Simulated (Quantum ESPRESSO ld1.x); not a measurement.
All-electron atom: Fr11+ in [Xe] 4f14 5d8. Calculated with ld1.x of Quantum ESPRESSO 7.5: non-relativistic Kohn-Sham, LDA (Slater exchange, VWN5 correlation), spin-unpolarised, spherical densities, point nucleus; relativity is left out, which matters for an element this heavy.

Normalised radial functions P(r) = r R(r), r in bohr:

```
   r/bohr * 5d (the largest magnitude, 1.15, reaches the edge; | marks zero)
0.0007572                             *
 0.001139                             *
 0.001712                             *
 0.002575                             *
 0.003872                             *
 0.005823                             *
 0.008757                             *
  0.01317                             *
   0.0198                             |*
  0.02978                             | *
  0.04514                             |    *
  0.06789                             |        *
   0.1021                             |          *
   0.1535                             |   *
   0.2309                  *          |
   0.3472               *             |
   0.5221                             |      *
   0.7851                             |                          *
    1.181                             |                     *
    1.776                             |      *
     2.67                             |*
```

5d: eigenvalue -217.84 eV, 2 radial nodes at r = 0.171, 0.471 bohr, <r> = 0.962 bohr, 90 % of the charge inside 1.39 bohr.

Time and hardware: the calculation behind this took 1 s (wall time) on one thread (processor not recorded).
